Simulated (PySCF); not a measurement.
**Dipole response of Fr⁺ (francium, charge +1)**

[Rn], closed-shell 1S. Calculation: PySCF 2.14, in aug-cc-pwCVTZ-X2C with one added diffuse shell each of s, p, d, f type (13s12p10d6f, 141 functions); the spin-free X2C one-electron Hamiltonian (Gaussian nucleus). Coupled (time-dependent) response in atomic units; α is the mean over directions.

| method | mean α (bohr³) | C₆ (like pair) | S(−4) |
| --- | --- | --- | --- |
| UHF | 19.55 | 197.6 | 50.39 |

S(−4) is the Cauchy moment in α(ω) = α(0) + S(−4) ω² + …

α(iu) at UHF:

```tsv
u (hartree)	α(iu) (bohr³)
0	19.55
0.0500	19.43
0.100	19.06
0.200	17.76
0.300	15.99
0.500	12.32
0.750	8.771
1.00	6.434
1.50	3.881
2.00	2.632
3.00	1.478
5.00	0.6684
```

For an ion, C₆ is the dispersion term alone; charge-induced terms of lower order in 1/R come first.

Spin-orbit coupling, which splits the p, d and f shells strongly at this Z, is absent.
